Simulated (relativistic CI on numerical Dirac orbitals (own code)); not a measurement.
## One change at a time: Fl⁴⁰⁺

Base calculation: Dirac-Coulomb-Breit CI, orbitals from a KLI potential per configuration, QED by a radiative potential, unscaled Slater integrals.

Configurations in the expansion (outside the closed core [Kr] 4d10 4f14): 5s²5p⁶5d⁶, 5s²5p⁶5d⁵5f, 5s²5p⁵5d⁷, 5s²5p⁴5d⁸, 5s²5p⁶5d⁵5g, 5s²5p⁶5d⁵6s, 5s5p⁶5d⁷, 5s²5p⁶5d⁴5f6s, 5s²5p⁶5d⁵6p, 5s²5p⁶5d⁴6s², 5p⁶5d⁸, 5s²5p⁶5d⁵6d, 5s²5p⁶5d⁵7s, 5s5p⁶5d⁵6s², 5s5p⁶5d⁶6s, 5p⁶5d⁷6s. Levels of other configurations are missing.

Variants: (1) valence Slater integrals scaled by 0.9; (2) only the first configuration. Shifts of the energy above 5s²5p⁶5d⁶ ³F4, in cm⁻¹, for the lowest level and the first level of each name with at least 55 % of one term (blank where a level changes its place among those of its configuration and J or its character, or is not in the variant):

| Level | Base | Δ(1) | Δ(2) |
| --- | --- | --- | --- |
| 5s²5p⁶5d⁶ ³F4 | 0 | 0 | 0 |
| 5s²5p⁶5d⁶ ³P0 | 71299 | -5988 | +6297 |
| 5s²5p⁶5d⁶ ⁵D3 | 327761 | +2164 | -1523 |
| 5s²5p⁶5d⁶ ³G5 | 356636 | -1094 | -2116 |
| 5s²5p⁶5d⁶ ³H6 | 360073 | -1546 | -3444 |
| 5s²5p⁶5d⁶ ³P1 | 412244 | -5789 | +4507 |
| 5s²5p⁶5d⁶ ³F3 | 418727 | -6717 | +3859 |
| 5s²5p⁶5d⁶ ⁵D2 | 671012 | +2686 | -1853 |
| 5s²5p⁶5d⁶ ⁵D0 | 676751 | +2037 | -842 |
| 5s²5p⁶5d⁶ ³H5 | 705294 | -973 | -2983 |
| 5s²5p⁶5d⁶ ¹I6 | 717950 | -2388 | -3864 |
| 5s²5p⁶5d⁶ ¹S0 | 870191 | -16417 | +10493 |
| 5s²5p⁵5d⁷ ⁵G°6 | 1724563 | +10712 |  |

At this charge energies of transitions that change n are usually good to better than 1 %, and those within a shell (Δn = 0) to a few per cent. Terms inside the open d or f shell come out 10 to 20 % too wide with unscaled integrals.

Ionisation energy from the two ground configurations alone: base 1481.59 eV.

LS names give the leading component of a level, which can be under half, so a name can repeat, a term be missing and a line seem to break the LS rules.

Time and hardware: 3 timed runs behind this took 0.1 to 2.7 s of wall time each, on one thread (processor not recorded).
